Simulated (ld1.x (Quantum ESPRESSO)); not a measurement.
## LDA (PZ) TM dataset for holmium (Ho), scalar-relativistic all-electron reference.

Input for ld1.x (Quantum ESPRESSO) 7.5:

```
&input
   title='Ho', zed=67., rel=1, dft='PZ', iswitch=3,
   config='[Xe] 4f11 5d0.5 6s1.5 6p0',
   nld=4, rlderiv=3.95, eminld=-6.0, emaxld=5.0, deld=0.02
 /
 &inputp
   pseudotype=2, tm=.true., lloc=-2, rcloc=2.00,
   nlcc=.true., rcore=0.40,
   file_pseudopw='Ho.UPF', file_wfcaegen='ae.wfc', file_wfcncgen='nc.wfc', file_beta='beta', file_chi='chi'
 /
4
5S  1  0   2.00   0.00  1.85  1.85  0.0
5P  2  1   6.00   0.00  2.50  2.50  0.0
5D  3  2   0.50   0.00  3.65  3.65  0.0
4F  4  3  11.00   0.00  0.80  0.80  0.0
 &test
   configts(1)='4f11 5s2 5p6 5d0.5 6s1.5 6p0'
 /
```

Command:

```bash
ld1.x < Ho.in > Ho.out
```

Output (shortened: banner, matrices, multipoles, cross overlaps and the repeated all-electron block are left out):

```
[... start of the log left out ...]

      Wfc   5P  rcut= 2.510  Using Troullier-Martins method

      Wfc   5D  rcut= 3.652  Using Troullier-Martins method

      Wfc   4F  rcut= 0.795  Using Troullier-Martins method

     ------------------- End of pseudopotential generation -------------------

     Computing logarithmic derivative in   3.96132

       Warning: n=4, l=3 expected 0 nodes, found 1
       Setting wfc to zero for this iteration
       (This warning will only be printed once per wavefunction)

       Warning: n=2, l=1 expected 0 nodes, found 1
       Setting wfc to zero for this iteration
       (This warning will only be printed once per wavefunction)

       Warning: n=1, l=0 expected 0 nodes, found 1
       Setting wfc to zero for this iteration
       (This warning will only be printed once per wavefunction)

       Warning: n=3, l=2 expected 0 nodes, found 1
       Setting wfc to zero for this iteration
       (This warning will only be printed once per wavefunction)

     [... 2 repeated lines left out ...]
       (This warning will only be printed once per wavefunction)

 %%%%%%%%%%%%%%%%%%%%%%%%%%%%%%%%%%%%%%%%%%%%%%%%%%%%%%%%%%%%%%%%%%%%%%%%%%%%%%
     Error in routine run_pseudo (1):
     Errors in PS-KS equation
 %%%%%%%%%%%%%%%%%%%%%%%%%%%%%%%%%%%%%%%%%%%%%%%%%%%%%%%%%%%%%%%%%%%%%%%%%%%%%%

     stopping ...
```

The run stopped because the pseudo-atom solver did not find the valence states with the expected number of nodes, which is the usual sign of a ghost state.

The run took about 0.48 s on one core of a shared server CPU.
